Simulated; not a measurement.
Species: Mo4+. Configuration: [Kr] 4d2 (the NIST ground configuration).

Method: Dirac Kohn-Sham, PBE, spin-unpolarised, spherical densities, point nucleus; open shells are shared between the two j in proportion to 2j + 1; computed with a radial shooting solver on a logarithmic mesh with Libxc functionals.

Energy parts (eV):
| part | energy |
|---|---|
| total | -110095.813 |
| kinetic | 114169.463 |
| electron-nucleus | -264175.183 |
| Hartree | 43236.053 |
| exchange-correlation | -3326.146 |

Orbitals (lengths in bohr, moments of r in powers of bohr; r(max) is where P^2 peaks; r(90%) holds 90 % of the orbital's charge):
| orbital | occ. | eigenvalue (eV) | <r> | r(90%) | r(max) |
|---|---|---|---|---|---|
| 1s1/2 | 2 | -19861.99 | 0.03517 | 0.0630 | 0.02287 |
| 2s1/2 | 2 | -2847.006 | 0.1534 | 0.237 | 0.1297 |
| 2p1/2 | 2 | -2622.933 | 0.1308 | 0.214 | 0.1009 |
| 2p3/2 | 4 | -2516.379 | 0.1353 | 0.220 | 0.1048 |
| 3s1/2 | 2 | -525.0585 | 0.4285 | 0.633 | 0.3837 |
| 3p1/2 | 2 | -439.8232 | 0.4232 | 0.640 | 0.3709 |
| 3p3/2 | 4 | -422.2628 | 0.4337 | 0.655 | 0.3802 |
| 3d3/2 | 4 | -271.6900 | 0.4128 | 0.660 | 0.3209 |
| 3d5/2 | 6 | -268.3626 | 0.4163 | 0.665 | 0.3236 |
| 4s1/2 | 2 | -111.2616 | 1.087 | 1.58 | 0.9835 |
| 4p1/2 | 2 | -86.4635 | 1.176 | 1.73 | 1.043 |
| 4p3/2 | 4 | -83.7944 | 1.202 | 1.76 | 1.067 |
| 4d3/2 | 0.8 | -46.4914 | 1.513 | 2.30 | 1.268 |
| 4d5/2 | 1.2 | -46.1666 | 1.523 | 2.32 | 1.277 |
| 4f5/2 | 0 | -18.2236 | 2.969 | 4.56 | 2.586 |
| 4f7/2 | 0 | -18.2193 | 2.971 | 4.56 | 2.587 |
| 5s1/2 | 0 | -36.5991 | 2.522 | 3.57 | 2.357 |
| 5p1/2 | 0 | -29.9731 | 2.820 | 4.01 | 2.637 |
| 5p3/2 | 0 | -29.4572 | 2.865 | 4.07 | 2.684 |

The highest occupied level is 4d5/2 at -46.167 eV. The density falls to 0.001 e/bohr^3 at r = 3.04 bohr. Summed over all electrons, <r^2> = 21.73 bohr^2, which gives a Langevin (diamagnetic) susceptibility term of -17.2 x 10^-6 cm^3/mol.

The run behind this needed 0.15 s on one thread (processor not recorded).
